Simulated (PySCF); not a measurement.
## Which basis set comes closest?

Molecule: SMILES c1c(CO)occ1, C5H6O2.

Geometry (Å), atoms numbered from 1 in this order:
```xyz
13

O    -2.2408    0.1340   -0.5793
C    -1.5893   -0.3323    0.5734
C    -0.1098   -0.2006    0.5051
C     0.9306   -1.0831    0.4745
C     2.1211   -0.2972    0.3609
C     1.7094    1.0002    0.3247
O     0.3645    1.0673    0.4167
H    -1.9575    1.0441   -0.7193
H    -1.9588    0.1828    1.4840
H    -1.8363   -1.3976    0.6853
H     0.8536   -2.1671    0.5224
H     3.1479   -0.6524    0.3089
H     2.2345    1.9481    0.2409
```

Geometry PBE0-D3(BJ)/def2-SVP throughout; GIAO in PySCF 2.14.0 with density-fitted response routines, gas phase, one conformer, non-relativistic; equivalent atoms averaged; functional PBE0.

Reference values (estimated from measurements, as parent shift plus tabulated substituent increments; solution, not stated per compound (mostly CDCl3 or CCl4); Pretsch, Buehlmann, Badertscher, Structure Determination of Organic Compounds, 4th ed. (2009)): δ(H11) = 6.26 ppm, δ(H12) = 6.31 ppm, δ(H13) = 7.37 ppm. Computed shifts are taken against TMS, calculated as an isolated molecule at each level.

**Question.** How do the basis sets STO-3G, pcSseg-0, 6-31G, 6-31G*, cc-pVDZ, def2-SVP, pcSseg-1, aug-cc-pVDZ, 6-311+G(2d,p), def2-TZVP, cc-pVTZ, IGLO-III perform against the reference? Times are CPU seconds on shared hosts with different chips, so compare them loosely.

**Answer.** 
```
    basis set  functions   H11   H12   H13  mean abs. error H  core-s
       STO-3G         41  5.68  5.73  6.55               0.66     3.4
     pcSseg-0         75  6.21  6.37  7.29               0.06     5.2
        6-31G         75  6.24  6.37  7.39               0.03     6.3
       6-31G*        110  5.98  6.10  7.13               0.24     9.7
      cc-pVDZ        128  6.15  6.29  7.23               0.09      11
     def2-SVP        128  6.10  6.23  7.00               0.20      11
     pcSseg-1        149  6.36  6.48  7.37               0.09      10
  aug-cc-pVDZ        215  6.37  6.53  7.61               0.19      24
6-311+G(2d,p)        225  6.35  6.51  7.48               0.13      27
    def2-TZVP        253  6.36  6.53  7.47               0.14      33
      cc-pVTZ        294  6.32  6.49  7.42               0.10      38
     IGLO-III        305  6.33  6.48  7.50               0.12      40
```

For 1H the closest is 6-31G (0.03 ppm) and the furthest STO-3G (0.66 ppm). Where a smaller basis beats a larger one, errors probably cancel. One molecule is a small sample, and vibrational and solvent effects are absent from the calculation.

A small basis that lands close on one nucleus may do so by chance; judge by the trend and by all nuclei.
